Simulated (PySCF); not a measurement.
H6Si2, charge -1, doublet, at a GFN2-xTB geometry (a state made from the parent by changing its charge; the spin is typed, not shown lowest); HF/6-31G** (PySCF).

A correct input:

PySCF was given this input:
```python
from pyscf import gto, scf

mol = gto.M(
    atom='''
Si   -1.089619    0.345418   -0.082213
Si    1.089619   -0.345418    0.082213
H    -1.720973   -0.650210   -1.019507
H    -2.111751    1.473189   -0.389485
H    -1.686084    0.001773    1.257392
H     2.111751   -1.473189    0.389485
H     1.720973    0.650210    1.019507
H     1.686084   -0.001773   -1.257392
''',
    basis='6-31g**',
    charge=-1,
    spin=1,
    verbose=4,
)

mf = scf.UHF(mol)
mf.kernel()
mf.analyze()
```

It converges to -581.23635 Eh.

Edit:
```diff
     atom='''
-Si   -1.089619    0.345418   -0.082213
-Si    1.089619   -0.345418    0.082213
-H    -1.720973   -0.650210   -1.019507
-H    -2.111751    1.473189   -0.389485
-H    -1.686084    0.001773    1.257392
-H     2.111751   -1.473189    0.389485
-H     1.720973    0.650210    1.019507
-H     1.686084   -0.001773   -1.257392
+Si   -2.05908138    0.65274523   -0.15536022
+Si    2.05908138   -0.65274523    0.15536022
+H    -3.25216794   -1.22871930   -1.92658818
+H    -3.99063030    2.78392342   -0.73601998
+H    -3.18623676    0.00335137    2.37612574
+H     3.99063030   -2.78392342    0.73601998
+H     3.25216794    1.22871930    1.92658818
+H     3.18623676   -0.00335137   -2.37612574
 ''',
```

What happens when this is run?

Coordinates in bohr were typed where the program reads ångström. The run ends without an error, but with the wrong result: -580.43954 Eh against -581.23635 Eh for the correct input (500.0 kcal/mol). Signs: nuclear repulsion 48.04 Eh in place of 90.78 Eh; <S^2> 0.92 in place of 0.78.

Edit:
```diff
     basis='6-31g**',
-    charge=-1,
+    charge=0,
     spin=1,
```

What does the program do after this edit?

The charge was typed as 0. The program stops before any SCF cycle: `RuntimeError: Electron number 34 and spin 1 are not consistent`.

Edit:
```diff
     atom='''
-Si   -1.089619    0.345418   -0.082213
-Si    1.089619   -0.345418    0.082213
-H    -1.720973   -0.650210   -1.019507
-H    -2.111751    1.473189   -0.389485
-H    -1.686084    0.001773    1.257392
-H     2.111751   -1.473189    0.389485
-H     1.720973    0.650210    1.019507
-H     1.686084   -0.001773   -1.257392
+Si   -1.08961894    0.34541790   -0.08221309
+Si    1.08961894   -0.34541790    0.08221309
+H    -1.72097316   -0.65021025   -1.01950656
+H    -2.11175061    1.47318883   -0.38948500
+H    -1.68608388    0.00177347    1.25739159
+H     2.11175061   -1.47318883    0.38948500
+H     1.72097316    0.65021025
+H     1.68608388   -0.00177347   -1.25739159
 ''',
```

What happens when this is run?

The z coordinate of atom 7 was lost. The program stops before any SCF cycle: `ValueError: Coordinates error in H     1.72097316    0.65021025`.

Edit:
```diff
     atom='''
-Si   -1.089619    0.345418   -0.082213
-Si    1.089619   -0.345418    0.082213
-H    -1.720973   -0.650210   -1.019507
-H    -2.111751    1.473189   -0.389485
-H    -1.686084    0.001773    1.257392
-H     2.111751   -1.473189    0.389485
-H     1.720973    0.650210    1.019507
-H     1.686084   -0.001773   -1.257392
+Si   -1.08961894    0.34541790   -0.08221309
+Si    1.08961894   -0.34541790    0.08221309
+H    -1.72097316   -0.65021025   -1.01950656
+H    -2.11175061    1.47318883   -0.38948500
+H    -1.68608388    0.00177347    1.25739159
+H     2.11175061   -1.47318883    0.38948500
+H     1,72097316    0.65021025    1.01950656
+H     1.68608388   -0.00177347   -1.25739159
 ''',
```

What happens when this is run?

A coordinate of atom 7 has a decimal comma. The run doesn't converge: `SCF not converged.`.
